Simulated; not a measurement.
Ideal-gas functions of ClFGeH4SSi (`F[SiH](Cl)[S][GeH3]`) at 500 K and 1 bar, from a frequency run at PBE0-D4/def2-TZVP.

Molar mass 191.25 g/mol, point group C1 (symmetry number 1), electronic degeneracy 1, moments of inertia 199.101, 562.515, 716.701 u Å². Harmonic wavenumbers (cm⁻¹, unscaled): 41, 83, 106, 186, 223, 285, 413, 497, 559, 570, 614, 803, 811, 839, 868, 874, 918, 2161, 2182, 2188, 2275.

Use S(trans) = R[1.5 ln M + 2.5 ln T − 1.1517]; rotational temperatures θ = 24.2544 K / I; S(rot) = R[ln(√π/σ · √(T³/θAθBθC)) + 1.5]; for each mode x = 1.438777 ν̃/T, S = R[x/(eˣ − 1) − ln(1 − e⁻ˣ)] and H = RT x/(eˣ − 1); 1 cm⁻¹ = 0.0119627 kJ/mol; R = 8.31446 J/(mol·K).

Q: By hand: the entropy, in J/(mol·K).

A: Translation 185.1. Rotation: θ = 0.1218, 0.0431, 0.0338 K, giving 130.6. Vibration, mode by mode: 26.09, 20.24, 18.22, 13.61, 12.14, 10.19, 7.35, 6.01, 5.20, 5.07, 4.59, 2.98, 2.93, 2.75, 2.58, 2.54, 2.30, 0.12, 0.11, 0.11, 0.09, in all 145.2. Electronic 0.0. Sum 460.9 J/(mol·K).

Q: By hand: H − E and G − E in kJ/mol, counted from the electronic energy.

A: Zero-point energy ½ × 17496 × 0.0119627 = 104.6; thermal vibration 34.8; translation, rotation and pV give 4 RT = 16.6. H − E = 156.0 kJ/mol, and G − E = 156.0 − 500 × 460.9/1000 = -74.4 kJ/mol.

Vibration gives 32 % of the entropy, 64.5 J/(mol·K) of it from the modes under 150 cm⁻¹: soft modes count most, and the harmonic formula is weakest for them. The sum counts one conformer and one mirror image; others add a mixing term.

Wall times of runs on this molecule (9 atoms): PBE0-D4/def2-TZVP relaxation, 82 s; PBE0-D4/def2-TZVP vibrational analysis, 3 min. They ran on 4 threads of Arm Neoverse V1. The hosts were shared, and the program was a development build.
